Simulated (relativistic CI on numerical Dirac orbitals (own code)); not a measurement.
**Lr3+: what numerical and physical settings do to a radial Dirac CI calculation**

Reference input:

```
atom Lr  Z=103  charge=3  electrons=100
nucleus A=266  rms_radius_fm=5.9465
hamiltonian dirac-coulomb  breit=on  qed=on  c_scale=1
orbitals kli  potential=per-configuration
slater_scale 1
correlation none
mixing on
grid step=0.0125 r_max=80.9
scf mixing=0.4 start=green max_iterations=150 tolerance=2e-08 node_fill=0.05
configurations
  [Rn] 5f14
  [Rn] 5f13 7s
  [Rn] 5f13 6d
  [Xe] 4f14 5d10 5f14 6s2 6p5 6d
  [Rn] 5f13 7p
end
```

Computed lowest total energy -37606.93861 Ha, first excitation 83673.4 cm⁻¹, 66 SCF steps. Runs with settings changed; * marks those that are bad on purpose (the QED terms keep the true α when c is scaled):

```csv
Changed,Outcome,Lowest level,ΔE (Ha),First excitation (cm⁻¹),SCF steps,Message
"SCF mixing 0.05, speed of light × 10",converged,5f¹⁴6p⁶ ¹S0,4040,169737.4,84,
"nuclear radius 6.5412 fm, SCF mixing 0.05, Slater scale 0.6",converged,5f¹⁴6p⁶ ¹S0,7.51,88152.8,98,
nuclear radius 5.3519 fm,converged,5f¹⁴6p⁶ ¹S0,-7.31,83646.1,66,
nuclear radius 6.5412 fm,converged,5f¹⁴6p⁶ ¹S0,7.51,83701.5,66,
configuration list: extra electron *,refused,,,,0,"configuration [Rn] 5f13 7p 8s has 101 electrons, the ion has 100"
SCF tolerance 0.3 *,converged,5f¹⁴6p⁶ ¹S0,0.511,60645.8,20,
```

With so few configurations and no correlation, terms lie too far apart (by 10 to 50 % near neutrality), their order can be wrong, and levels of other configurations are missing.
